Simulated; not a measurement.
Correlation energies from several functionals, in hartree. Species: Hs+ [Rn] 5f14 6d5 7s2; Al+ [Ne] 3s2. Method: non-relativistic Kohn-Sham, exchange-only PBE, spin-polarised, spherical densities, point nucleus; computed with a radial shooting solver on a logarithmic mesh with Libxc functionals. Every spin shell is full or empty, so the densities are truly spherical. Functionals are evaluated on that one density, not self-consistently.

functional,Hs+,Al+
PW92,-11.617,-0.93011
Wigner,-5.7264,-0.61554
PBE,-7.0198,-0.42156
LYP,-5.9380,-0.48143
TPSS,-7.0138,-0.42630
SCAN,-7.0903,-0.42572
r2SCAN,-7.0912,-0.42919
B95,-8.7935,-0.49435
Tao-Mo,-6.8960,-0.38173

Cost: of two timed runs behind this, the shorter took 0.1 s of wall time and the longer 0.33 s, on one thread (processor not recorded).
